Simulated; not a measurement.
Stepwise reaction of `C[SiH](F)[SiH2]F` with ammonia, as a gas-phase model of exchange steps in deposition or etching. ΔE in kJ/mol.

Gas-phase electronic energies from the program, PBE0-D4/def2-TZVP geometries. CCSD(T)/CBS is the MP2 limit (def2-TZVPP, def2-QZVPP) plus CCSD(T) − MP2 in def2-TZVPP, frozen cores. This one scheme is used for every species. DFT in def2-TZVPP. B3LYP here is the variant with VWN-RPA as its local correlation; programs differ in this. One conformer a species, not always the lowest.

```csv
step,reaction,PBE-D4,B3LYP-D4,ωB97M-V,CCSD(T)/CBS
1,`C[SiH](F)[SiH2]F` + NH₃ → `C[SiH](F)[SiH2]N` + H–F,78.3,85.0,83.6,80.7
```

Question: Give the row of step 2, `C[SiH](F)[SiH2]N` + NH₃ → `C[SiH](N)[SiH2]N` + H–F. (Best estimate.)

Answer: the program gave:
```json
{"step": "2", "reaction": "`C[SiH](F)[SiH2]N` + NH₃ → `C[SiH](N)[SiH2]N` + H–F", "PBE-D4": "81.2", "B3LYP-D4": "88.1", "ωB97M-V": "86.2", "CCSD(T)/CBS": "83.7"}
```

Question: By hand: ΔE of the 2 steps together at CCSD(T)/CBS.

Answer: (80.7) + (83.7) = 164.4 kJ/mol, or 82.2 kJ/mol a step.

In ΔE the steps differ by no more than 3.0 kJ/mol. All are uphill at CCSD(T)/CBS. PBE-D4 differs from CCSD(T)/CBS by -2.5 to -2.4 kJ/mol a step. Isolated molecules leave out the surface, adducts and barriers. Largest T1 diagnostic: 0.012.

Wall times of runs on species here (2 to 15 atoms): PBE-D4/def2-TZVPP single point (5 runs), 0.2 to 3.4 s each on 2 to 4 threads, plus one NVIDIA H100 GPU for one of the runs; PBE0-D4/def2-TZVP vibrational analysis (4 runs), 1.2 s to 3.1 min each on 2 to 4 threads. They ran on AMD EPYC 7R13 or Arm Neoverse V1 (where recorded). Some hosts and some GPUs were shared, and the program was a development build.
